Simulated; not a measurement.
Reaction (formal exchange of groups at a Te–C bond): `[TeH]C1=NC1` + `[CH3][GeH3]` → `[GeH3][CH2][TeH]` + `C1=NC1`

Calculated with an electronic-structure code (gas phase, PBE0-D4/def2-TZVP geometries, no zero-point term in ΔE). CCSD(T)/CBS adds triple-zeta CCSD(T) − MP2 to the extrapolated MP2 energy (def2 sets, frozen cores). def2 core potentials past Kr. For Ge, Te outer-core shells are correlated without core-valence functions, which leaves a few kJ/mol of doubt a bond. Scalar relativity is left out up to krypton.

`[TeH]C1=NC1`:

Cartesian coordinates in Å:
```
Te -0.966 -1.403 -1.582
C -0.555 -0.017 -0.114
N -1.151 0.807 0.615
C 0.358 0.690 0.758
H 0.635 -1.806 -1.713
H 0.951 1.515 0.374
H 0.728 0.214 1.663
```

`[CH3][GeH3]`:

Cartesian coordinates in Å:
```
C -0.836 0.599 0.125
Ge 0.740 -0.530 -0.110
H -1.738 0.051 -0.146
H -0.921 0.919 1.164
H -0.764 1.485 -0.507
H 0.639 -1.784 0.777
H 2.015 0.240 0.276
H 0.865 -0.979 -1.578
```

`[GeH3][CH2][TeH]`:

Cartesian coordinates in Å:
```
Ge -1.098 -0.180 0.807
C 0.458 -0.317 -0.375
Te 1.298 1.614 -0.780
H -0.686 0.478 2.133
H -1.647 -1.590 1.083
H -2.187 0.672 0.135
H 0.157 -0.765 -1.321
H 1.221 -0.933 0.096
H 2.485 1.022 -1.778
```

`C1=NC1`:

Cartesian coordinates in Å:
```
C 0.369 -0.637 0.367
N -0.876 -0.657 0.403
C -0.190 0.514 -0.298
H 1.207 -1.235 0.703
H -0.240 1.474 0.206
H -0.270 0.541 -1.381
```

| species | CCSD(T)/CBS(def2) energy (Eh) |
| --- | --- |
| `[TeH]C1=NC1` | -400.24331 |
| `[CH3][GeH3]` | -2117.76728 |
| `[GeH3][CH2][TeH]` | -2385.48206 |
| `C1=NC1` | -132.51911 |

**Question.** Work out ΔE.

**Answer.** ΔE = (-2385.48206) + (-132.51911) − (-400.24331) − (-2117.76728) = 0.00942 Eh = +5.9 kcal/mol.

Largest T1 diagnostic among the species: 0.012.

From PBE to PBE0 (25 % exact exchange), in def2-TZVPP and without D4, ΔE moves by −1.3 kcal/mol.

Wall times of runs on species here (6 to 9 atoms): PBE0-D4/def2-TZVPP single point (4 runs), 1.1 to 2.8 s each on 2 to 4 threads; PBE0-D4/def2-TZVP relaxation (4 runs), 7 to 23 s each on 2 to 4 threads; CCSD(T)/def2-TZVPP single point (4 runs), 8.5 s to 2.3 min each on 2 to 4 threads; PBE0-D4/def2-TZVP vibrational analysis (3 runs), 30 to 93 s each on 2 threads. They ran on Arm Neoverse V1 or Intel Xeon at 2.6 GHz (where recorded). Some hosts were shared, and the program was a development build.
